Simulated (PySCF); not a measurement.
Job file and geometry (Å, from GFN2-xTB) of an NMR shielding run on SMILES CP1CCC[C@H]1[SiH3], C5H13PSi, PySCF 2.14.0, density-fitted response routines, GIAO PBE0/pcSseg-1 NMR shielding, non-relativistic, gas phase; density fitting, a coarse starting grid and PySCF grid level 2 are the driver's defaults:

```
$ OMP_NUM_THREADS=1 python probes_run.py task.json out

{"job": {"kind": "nmr", "xc": "PBE0", "basis": "pcSseg-1"}, "charge": 0, "multiplicity": 1}
C     -1.420944     1.912773    -0.012970
P     -0.449663     0.721470    -1.050898
C     -1.464833    -0.820239    -0.749181
C     -0.968918    -1.444624     0.549983
C      0.545271    -1.269938     0.543595
C      0.823862     0.198209     0.231605
Si     2.578311     0.536115    -0.420269
H     -0.808271     2.794329     0.169046
H     -2.307650     2.217995    -0.567157
H     -1.718000     1.472885     0.937829
H     -1.285426    -1.501785    -1.585076
H     -2.529212    -0.581324    -0.733513
H     -1.393649    -0.920677     1.409316
H     -1.255735    -2.495722     0.619086
H      0.972969    -1.908068    -0.233648
H      0.992260    -1.556008     1.497816
H      0.640395     0.796984     1.129779
H      2.733497     1.978391    -0.612657
H      2.754975    -0.174388    -1.686935
H      3.555611     0.054300     0.561213
```

Task: Write the output of this run.

Result: 
```
coarse grid: 16744 points
cycle   1  E = -828.5627702239  dE =  5.405e-01  |g| = 4.317e-01  |ddm| = 3.964e+00
cycle   2  E = -828.5389746276  dE =  2.380e-02  |g| = 5.297e-01  |ddm| = 8.628e-01
cycle   3  E = -828.6114352028  dE = -7.246e-02  |g| = 5.720e-02  |ddm| = 5.354e-01
cycle   4  E = -828.6121555008  dE = -7.203e-04  |g| = 2.358e-02  |ddm| = 9.700e-02
cycle   5  E = -828.6122901527  dE = -1.347e-04  |g| = 7.366e-03  |ddm| = 2.951e-02
cycle   6  E = -828.6123043697  dE = -1.422e-05  |g| = 1.340e-03  |ddm| = 9.646e-03
cycle   7  E = -828.6123048110  dE = -4.413e-07  |g| = 3.126e-04  |ddm| = 2.068e-03
final grid: 149728 points
cycle   8  E = -828.6555382828  dE = -4.007e-05  |g| = 9.096e-03  |ddm| = 3.291e-02
cycle   9  E = -828.6555235028  dE =  1.478e-05  |g| = 1.187e-02  |ddm| = 1.823e-02
cycle  10  E = -828.6555595032  dE = -3.600e-05  |g| = 8.522e-04  |ddm| = 1.122e-02
cycle  11  E = -828.6555596719  dE = -1.686e-07  |g| = 2.659e-04  |ddm| = 1.230e-03
cycle  12  E = -828.6555596890  dE = -1.714e-08  |g| = 7.858e-05  |ddm| = 3.190e-04
cycle  13  E = -828.6555596906  dE = -1.633e-09  |g| = 1.515e-05  |ddm| = 1.202e-04
cycle  14  E = -828.6555596907  dE = -6.048e-11  |g| = 4.555e-06  |ddm| = 2.452e-05
converged SCF energy = -828.6555596907

GIAO shielding tensors (ppm)
atom      isotropic    diamagn.    paramagn.     s11        s22        s33       span
  0 C      168.620     253.850     -85.230    150.691    167.100    188.069     37.378
  1 P      360.977     966.958    -605.981    281.050    368.883    432.998    151.948
  2 C      154.375     254.272     -99.897    131.762    162.820    168.543     36.781
  3 C      155.154     248.267     -93.112    128.998    159.778    176.686     47.688
  4 C      148.641     248.044     -99.403    116.463    160.722    168.738     52.274
  5 C      161.218     256.697     -95.479    135.981    168.527    179.145     43.164
  6 Si     416.287     879.964    -463.677    382.014    402.303    464.543     82.529
  7 H       30.774      31.182      -0.408     25.886     28.567     37.868     11.982
  8 H       30.722      30.222       0.500     25.810     27.036     39.318     13.508
  9 H       30.679      32.619      -1.939     25.577     30.563     35.898     10.321
 10 H       30.088      31.921      -1.833     24.804     27.496     37.964     13.160
 11 H       30.165      31.649      -1.484     25.513     27.564     37.419     11.907
 12 H       30.099      31.755      -1.656     26.028     27.639     36.630     10.602
 13 H       29.588      29.921      -0.333     23.979     26.957     37.827     13.849
 14 H       30.629      32.274      -1.645     24.850     29.755     37.282     12.431
 15 H       29.389      31.215      -1.826     23.599     27.667     36.900     13.301
 16 H       31.209      34.570      -3.362     27.283     29.475     36.869      9.586
 17 H       27.677      29.013      -1.336     23.662     25.922     33.448      9.786
 18 H       28.077      29.201      -1.124     24.497     26.592     33.142      8.644
 19 H       27.643      28.860      -1.217     23.576     25.488     33.863     10.287
```

Size and cost of the density-fitted run: 198 basis functions, 40 s wall time on 1 thread of an Arm Neoverse V1, shared host; peak memory 0.88 GiB.
